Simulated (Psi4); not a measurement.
H$_{2}$P (SMILES [PH2-]), charge -1, singlet, at a GFN2-xTB geometry (a gas-phase anion, which may not be bound at this level).

Psi4 was given this input:
```
memory 2 GB

molecule mol {
-1 1
P    -0.001499    0.074311    0.082110
H     0.970783   -0.554794   -0.600600
H    -0.948298   -0.559867   -0.631046
}

set {
  basis 6-311g**
  reference rks
}

energy('blyp')
print_variables()
```

**Question.** Estimate the total energy that BLYP/6-311G** in Psi4 returns for this input.

**Answer.** -342.5382 Eh

**Question.** Work out the nuclear repulsion energy from the geometry in the input (it doesn't depend on the functional or basis).

**Answer.** 12.0849 Eh

A gas-phase anion may not be bound at this level; its values then depend on the basis.
